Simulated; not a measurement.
Input: A basis named .json is the Basis Set Exchange file of that set.

Input:
```yaml
crystal:
  periodic: [false, false, false]
  atoms:
    - {symbol: N, position_ang: [-0.00000000, -0.00000000, -0.90472069]}
    - {symbol: P, position_ang: [0.00000000, 0.00000000, 0.55016401]}
    - {symbol: H, position_ang: [-0.00000000, -0.00000000, -1.91941528]}
basis:
  gaussian:
    orbitals: cc-pwCVTZ.json
total_charge: 1
magnetization: {spin_polarized: false}
correlation: {method: ccsd_t, electrons: outside_noble_gas}
```

### Question
Predict the final energy.

### Answer
-395.86974 Eh (CCSD(T)/cc-pwCVTZ).
